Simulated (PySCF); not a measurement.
# How methods differ on the ionisation energy of Rn⁺

Rn⁺ [Xe] 4f14 5d10 6s2 6p5 [6p1/2^2 6p3/2^3, M_J = 3/2] → Rn²⁺ [Xe] 4f14 5d10 6s2 6p4 [6p1/2^2 6p3/2^2, M_J = 2], as a difference of total energies. Calculation: PySCF 2.14, in x2c-QZVPPall-2c (16s16p12d7f1g, 182 functions); the two-component X2C-1e Hamiltonian. Correlated levels: [Kr] 4d10 4f14 frozen; the 56 highest virtual spinors dropped. "Screened" scales the spin-orbit matrix elements by Boettger's factors to mimic the two-electron term; Breit and QED terms are absent.

```csv
method,ionisation energy (eV)
GHF (spin-free),18.794
GMP2 (spin-free),19.806
GHF (screened spin-orbit),17.837
GMP2 (screened spin-orbit),18.860
```

Problem. How much does correlation contribute at GMP2 (screened spin-orbit)?

Solution. 18.860 − (17.837) = 1.023 eV, measured against GHF (screened spin-orbit).

The spin-free rows relax to the high-spin LS determinant and lack the spin-orbit shift.

The labels give the starting determinants; with spin-orbit coupling the two ends relaxed to ⟨J²⟩ = 3.76, ⟨L²⟩ = 2.30, ⟨S²⟩ = 1.05 and ⟨J²⟩ = 6.03, ⟨L²⟩ = 3.15, ⟨S²⟩ = 1.83.

For comparison: 18.99 ± 0.06 eV (theoretical estimate listed by NIST; NIST Atomic Spectra Database, ionization energies).
